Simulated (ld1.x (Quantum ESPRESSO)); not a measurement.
# Ti: PAW pseudisation with PBE, fully relativistic reference atom.

```
Element                 : Ti (Z = 22)
Generator               : ld1.x (Quantum ESPRESSO) 7.5
Type                    : PAW
Functional              : PBE
Relativity              : fully relativistic
Frozen core             : [Ne]
Valence charge          : 12
Reference configuration : 3s2 3p6 3d2 4s1.75 4p0.25
Partial waves           : 3s (bound): rcut 1.35, rcutus 1.60 bohr; 4s (bound): rcut 1.35, rcutus 1.60 bohr; 3p (bound): rcut 1.50, rcutus 2.05 bohr; 4p (bound): rcut 1.50, rcutus 2.05 bohr; 3d (bound): rcut 1.60, rcutus 2.10 bohr; 3d channel at 2.15 Ry: rcut 1.60, rcutus 2.10 bohr
Local potential         : all-electron potential smoothed inside 1.50 bohr (lloc = -1)
Core correction         : Bessel-smoothed model core inside 1.35 bohr
Augmentation charge     : GAUSS, radius 1.30 bohr
```

Open shells are filled in proportion to 2j + 1 (rel_dist='average').

All-electron outer shells of the reference configuration (PBE, scalar-relativistic, ld1.x):

```csv
shell,level (eV),outermost node (bohr),outermost maximum (bohr)
2s,-537.28,0.09,0.27
2p,-444.60,–,0.22
3s,-62.98,0.40,0.87
3p,-39.21,0.37,0.90
4s,-4.67,1.24,2.92
3d,-4.58,–,0.98
4p,-1.63,1.39,3.80
```

(1) Tests: 3s2 3p6 3d2 4s2 4p0; 3s2 3p6 3d2 4s1 4p0; 3s2 3p6 3d2 4s0 4p0; 3s1 3p6 3d2 4s2 4p0; 3s2 3p6 3d2 4s1 4p1; 3s2 3p6 3d3 4s1 4p0; 3s2 3p6 3d2 4s0 4p2. Which has the largest error in its energy relative to the reference configuration, and how large is it?

The ghost test of this file was not conclusive.

## Answers

(1) 3s1 3p6 3d2 4s2 4p0, with -500 meV (all-electron minus pseudo) on +68.90 eV.

The calculation behind this took 3.6 s of wall time on one thread (processor not recorded).
